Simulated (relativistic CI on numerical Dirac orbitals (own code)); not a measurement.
Inner-shell lines of Yb⁵⁷⁺

Computed by Dirac-Coulomb-Breit CI, orbitals from a KLI potential per configuration, a model potential for QED, valence Slater integrals scaled by 0.85 (own radial code, finite nucleus).

CI space (outside the closed core 1s2 2p6): 2s2.3s2.3p, 2s.3s2.3p2, 2s.3s2.3p.4p, 2s.3s.3p3, 2s.3s.3p2.4p, 2s2.3s.3p2. Levels of other configurations are missing.

The table holds the strongest lines. The upper levels have an inner-shell vacancy. Auger decay, open to those above the ionisation limit, is not computed, and radiative decays to configurations outside the model are missing too. Absolute energies can be off by a few tenths of a per cent, and at this charge the scaling can make term splittings too narrow, so close lines can change order. LS names give the leading component, which can be well under half, for lower levels too. Brackets number the levels in order of energy.

```csv
λ (Å),Upper,Lower,A (s⁻¹),gA (s⁻¹)
1.38985,2s.3s.3p3 4P°_5/2 [16],2s2.3s.3p2 2D_5/2 [5],1.75e+14,1.05e+15
1.38791,2s.3s.3p3 4D°_7/2 [25],2s2.3s.3p2 4P_5/2 [8],2.69e+14,2.15e+15
1.38748,2s.3s2.3p2 2D_5/2 [14],2s2.3s2.3p 2P°_3/2 [3],2.81e+14,1.69e+15
1.38741,2s.3s2.3p2 4P_1/2 [11],2s2.3s2.3p 2P°_1/2 [1],4.30e+14,8.60e+14
1.38728,2s.3s.3p3 2P°_3/2 [17],2s2.3s.3p2 2D_5/2 [5],2.85e+14,1.14e+15
1.3872,2s.3s.3p3 4P°_5/2 [16],2s2.3s.3p2 4P_3/2 [4],2.14e+14,1.29e+15
1.38653,2s.3s.3p3 2D°_5/2 [32],2s2.3s.3p2 2P_3/2 [10],2.42e+14,1.45e+15
1.34696,2s.3s.3p3 4D°_7/2 [25],2s2.3s.3p2 2D_5/2 [5],1.26e+14,1.01e+15
1.34632,2s.3s.3p3 2P°_3/2 [17],2s2.3s.3p2 4P_1/2 [2],4.11e+14,1.64e+15
1.34562,2s.3s2.3p2 2P_1/2 [13],2s2.3s2.3p 2P°_1/2 [1],4.32e+14,8.64e+14
1.34516,2s.3s.3p3 2D°_3/2 [30],2s2.3s.3p2 2D_3/2 [7],4.03e+14,1.61e+15
1.34468,2s.3s.3p3 4S°_3/2 [24],2s2.3s.3p2 4P_3/2 [4],5.16e+14,2.06e+15
1.34457,2s.3s.3p3 2D°_5/2 [26],2s2.3s.3p2 2D_5/2 [5],5.09e+14,3.05e+15
1.34456,2s.3s2.3p2 2D_3/2 [15],2s2.3s2.3p 2P°_1/2 [1],4.12e+14,1.65e+15
1.34438,2s.3s2.3p2 2P_3/2 [21],2s2.3s2.3p 2P°_3/2 [3],6.29e+14,2.51e+15
1.34415,2s.3s.3p3 4P°_5/2 [34],2s2.3s.3p2 4P_5/2 [8],3.22e+14,1.93e+15
1.34244,2s.3s.3p3 4P°_3/2 [28],2s2.3s.3p2 2D_5/2 [5],2.15e+14,8.59e+14
1.34194,2s.3s.3p3 2P°_3/2 [35],2s2.3s.3p2 4P_5/2 [8],4.55e+14,1.82e+15
1.05526,2s.3s.3p2.4p 4D°_7/2 [86],2s2.3s.3p2 2D_5/2 [5],1.05e+14,8.38e+14
1.05367,2s.3s2.3p.4p 2D_5/2 [61],2s2.3s2.3p 2P°_3/2 [3],1.81e+14,1.09e+15
```

Cost: the calculation behind this took 0.39 s of wall time on one thread (processor not recorded).
